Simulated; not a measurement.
Exchange energies: the exact (Fock) value of the Kohn-Sham orbitals and density-functional approximations, as 100 (|E| - |E exact|)/|E exact|, negative where the magnitude is too small. Species: C3+ [He] 2s1; Ac3+ [Rn]; Se4+ [Ar] 3d10 4s2; Ba+ [Xe] 6s1. Method: non-relativistic Kohn-Sham, exchange-only LDA, spin-polarised, spherical densities, point nucleus; computed with a radial shooting solver on a logarithmic mesh with Libxc functionals. Every spin shell is full or empty, so the densities are truly spherical. Functionals are evaluated on that one density, not self-consistently.

\begin{tabular}{lrrrr}
functional & C3+ & Ac3+ & Se4+ & Ba+ \\ \hline
exact (hartree) & -3.91469 & -407.764 & -83.9717 & -188.823 \\
LDA & -13.31 & -3.67 & -5.60 & -4.64 \\
PW91 & -0.97 & 0.00 & +0.14 & 0.00 \\
PW86 & +0.45 & -0.47 & +0.20 & -0.24 \\
OPTX & -0.15 & +1.97 & +0.96 & +1.33 \\
B86b & -0.38 & -0.05 & +0.19 & -0.01 \\
G96 & -0.11 & +0.43 & +0.44 & +0.37 \\
APBE & +0.28 & +0.18 & +0.57 & +0.29 \\
TPSS & +0.37 & -0.49 & +0.03 & -0.33 \\
revTPSS & +0.24 & -0.93 & -0.69 & -0.93 \\
MS2 & +0.43 & -0.71 & -0.32 & -0.62 \\
Tao-Mo & +0.50 & -0.87 & -0.55 & -0.83 \\
\end{tabular}

Cost: 4 timed runs behind this needed 0.11 to 0.41 s of wall time each, on one thread (processor not recorded).
